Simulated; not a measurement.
The numbers below are computed, except where a source is named.
Correlation energies from several functionals, in hartree. Species: N3+ [He] 2s2; Dy36+ [Ar] 3d10 4s2; Ca [Ar] 4s2. Code: a radial shooting solver on a logarithmic mesh with Libxc functionals. Model: non-relativistic Kohn-Sham, PBE, spin-polarised, spherical densities, point nucleus. Every spin shell is full or empty, so the densities are truly spherical. Functionals are evaluated on that one density, not self-consistently.

| functional | N3+ | Dy36+ | Ca |
|---|---|---|---|
| PW92 | -0.29214 | -3.6655 | -1.5764 |
| VWN5 | -0.29344 | -3.6786 | -1.5834 |
| PZ | -0.29173 | -3.6759 | -1.5739 |
| Wigner | -0.20357 | -1.6643 | -1.0191 |
| PBEsol | -0.12193 | -1.9636 | -0.90015 |
| P86 | -0.11443 | -2.1425 | -0.88923 |
| PW91 | -0.11329 | -1.9288 | -0.84681 |
| AM05 | -0.25631 | -3.4026 | -1.4325 |
| OP (B88) | -0.12857 | -1.6487 | -0.79641 |
| revTPSS | -0.10539 | -1.7192 | -0.79925 |
| SCAN | -0.099984 | -1.7217 | -0.77301 |

Timing: 3 timed runs behind this needed 0.07 to 0.14 s of wall time each, on one thread (processor not recorded).
